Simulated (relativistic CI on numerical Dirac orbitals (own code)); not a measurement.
# Level scheme of Ds¹⁰¹⁺

These numbers are calculated, not measured: Dirac-Coulomb-Breit CI, orbitals from a KLI potential per configuration, model QED, unscaled Slater integrals (own radial code, finite nucleus).

Configuration list (outside the closed core 1s2): 2s2 2p5, 2s 2p6, 2s2 2p4 3s, 2s2 2p4 3p, 2s2 2p4 3d, 2p6 3s, 2s 2p5 3s, 2p6 3p, 2p6 3d, 2s2 2p4 4s, 2s 2p5 3p, 2s2 2p4 4p, 2s2 2p3 3s2, 2s2 2p4 4d, 2s2 2p4 4f, 2s 2p5 3d. Levels of other configurations are missing.

```csv
No.,Configuration,Term,J,E (Ry),%,Next component (%),Lifetime (s)
41,2s2 2p4 4p,4D°,7/2,2096.09,67,33 2F°,5.19e-15
42,2s2 2p4 4p,2P°,1/2,2096.10,51,37 2S°,3.88e-15
43,2s2 2p4 4p,2P°,3/2,2098.82,51,24 2D°,6.02e-15
44,2s2 2p4 4d,2F,7/2,2102.65,39,30 2G,1.66e-15
45,2s2 2p4 4d,2F,5/2,2102.79,30,29 4D,1.06e-15
46,2s2 2p4 4d,4D,3/2,2102.91,29,28 2D,1.49e-15
47,2s2 2p4 4d,4P,1/2,2103.01,54,23 2P,7.11e-16
48,2s2 2p4 4p,2P°,3/2,2105.09,67,10 4D°,4.09e-15
49,2s 2p5 3s,4P°,5/2,2110.04,99,,1.41e-15
50,2s2 2p4 4d,2D,3/2,2111.38,72,16 4F,1.33e-15
51,2s 2p5 3s,2P°,3/2,2114.58,68,28 4P°,4.86e-16
52,2s2 2p4 4d,4F,9/2,2119.94,67,33 2G,1.33e-15
53,2s2 2p4 4d,2F,7/2,2119.99,50,40 4D,1.33e-15
54,2s2 2p4 4d,2P,1/2,2120.66,66,20 2S,5.01e-16
55,2s2 2p4 4d,2D,5/2,2121.66,54,19 4P,2.48e-16
56,2s2 2p4 4d,2P,3/2,2121.69,47,32 2D,2.41e-16
57,2s 2p5 3s,2P°,1/2,2123.06,88,11 4P°,3.26e-16
58,2s2 2p4 4f,2G°,9/2,2123.12,40,31 2H°,6.13e-16
59,2s2 2p4 4f,2G°,7/2,2123.25,35,25 4F°,6.11e-16
60,2s2 2p4 4f,2F°,5/2,2123.37,36,33 4F°,6.17e-16
61,2s2 2p4 4f,4D°,3/2,2123.46,43,33 2D°,6.15e-16
62,2s2 2p4 4f,4D°,1/2,2123.49,67,33 2P°,6.07e-16
63,2s 2p5 3s,2P°,3/2,2124.88,83,16 4P°,5.75e-16
64,2s 2p5 3p,2D,5/2,2128.80,40,35 4D,3.58e-16
65,2s2 2p4 4d,2D,5/2,2129.19,63,8 4D,2.87e-16
66,2s 2p5 3p,4P,3/2,2129.34,44,28 4S,4.70e-16
67,2s2 2p4 4f,4G°,11/2,2130.97,67,33 2H°,6.60e-16
68,2s2 2p4 4f,2G°,9/2,2131.05,49,39 4F°,6.61e-16
69,2s2 2p4 4f,2F°,7/2,2131.30,54,18 4F°,6.36e-16
70,2s2 2p4 4f,2D°,3/2,2131.34,55,28 2P°,6.45e-16
71,2s2 2p4 4f,2F°,5/2,2131.36,38,37 2D°,6.36e-16
72,2s2 2p4 4f,2F°,5/2,2131.93,61,17 2D°,6.09e-16
73,2s2 2p4 4f,2F°,7/2,2139.76,69,9 4D°,6.50e-16
74,2s 2p5 3p,2P,1/2,2140.79,43,30 2S,1.97e-16
75,2s 2p5 3p,2D,3/2,2140.83,60,20 4D,2.64e-16
76,2s2 2p4 3p,4D°,5/2,2283.61,53,34 4P°,7.46e-15
77,2s2 2p4 3p,2P°,1/2,2283.95,38,28 4P°,7.44e-15
78,2s2 2p4 3p,2D°,3/2,2284.05,54,25 2P°,7.23e-15
79,2s2 2p4 3p,2F°,7/2,2284.12,67,33 4D°,7.35e-15
80,2s2 2p4 3p,4S°,3/2,2285.72,34,28 2D°,6.99e-15
81,2s2 2p4 3p,2D°,5/2,2285.97,69,14 2F°,6.77e-15
82,2s2 2p4 3p,2P°,1/2,2293.64,87,9 4D°,6.65e-15
83,2s2 2p4 3d,4D,1/2,2301.00,80,17 2P,1.85e-15
84,2s2 2p4 3d,2G,7/2,2301.75,60,24 2F,1.10e-14
85,2s2 2p4 3d,4F,3/2,2302.00,37,29 4D,9.76e-16
86,2s2 2p4 3d,4F,5/2,2302.15,56,21 2D,2.81e-16
87,2s2 2p4 3d,2P,1/2,2303.88,37,35 4P,8.56e-17
88,2s2 2p4 3d,2F,5/2,2304.04,50,29 2D,1.33e-16
89,2s2 2p4 3d,2D,3/2,2304.76,34,31 2P,8.90e-17
90,2s 2p5 3p,4D,7/2,2338.61,87,7 2s2 2p4 3d 4D,1.32e-15
91,2s 2p5 3p,2P,3/2,2340.23,53,29 4S,5.84e-16
92,2s 2p5 3p,4P,5/2,2340.95,55,36 2D,7.40e-16
93,2s2 2p4 3d,4D,7/2,2341.94,40,35 4F,8.39e-15
94,2s2 2p4 3d,2G,9/2,2342.27,67,33 4F,1.62e-13
95,2s2 2p4 3d,2F,5/2,2343.04,45,22 2D,7.77e-14
96,2s2 2p4 3d,2P,3/2,2343.05,46,19 4P,4.04e-15
97,2s2 2p4 3d,2D,5/2,2344.27,41,35 4P,5.43e-15
98,2s 2p5 3p,2P,1/2,2344.40,45,43 2S,4.16e-16
99,2s2 2p4 3d,2F,7/2,2344.51,73,14 4F,8.36e-14
100,2s2 2p4 3d,2D,3/2,2347.26,61,22 2P,6.71e-17
101,2s2 2p4 3d,2P,1/2,2347.47,56,37 2S,6.66e-17
102,2s 2p5 3p,2D,5/2,2351.77,70,19 4D,3.75e-16
103,2s 2p5 3p,2P,3/2,2352.78,54,28 2D,4.15e-16
104,2s 2p5 3p,2S,1/2,2356.70,57,22 2P,5.01e-16
105,2s 2p5 3d,4P°,1/2,2356.83,85,13 4D°,8.12e-16
106,2s 2p5 3d,2F°,7/2,2356.94,52,41 4F°,1.02e-15
107,2s 2p5 3d,4P°,3/2,2357.68,45,40 4D°,5.58e-16
108,2s 2p5 3d,4D°,5/2,2358.20,42,23 4F°,1.08e-15
109,2s 2p5 3d,2F°,5/2,2368.91,66,15 4F°,5.07e-16
110,2s 2p5 3d,2P°,1/2,2369.05,72,26 4D°,3.45e-16
```

Energies count from the lowest computed level; ° marks odd parity; lifetimes are radiative, by E1, M1, E2, M2 decay to levels of this space only.

The mean weight of the leading LS term, summed over parents, in these 70 levels is 56 %, and that of the leading jj configuration (from the same eigenvectors) 98 %, so jj coupling describes them better and the LS labels are nominal.

At this charge energies of transitions that change n are usually good to better than 1 %, and those within a shell (Δn = 0) to a few per cent.

LS names give the leading component of a level, which can be under half, so a name can repeat, a term be missing and a line seem to break the LS rules.

Timing: the run behind this needed 0.61 s (wall time) on one thread (processor not recorded).
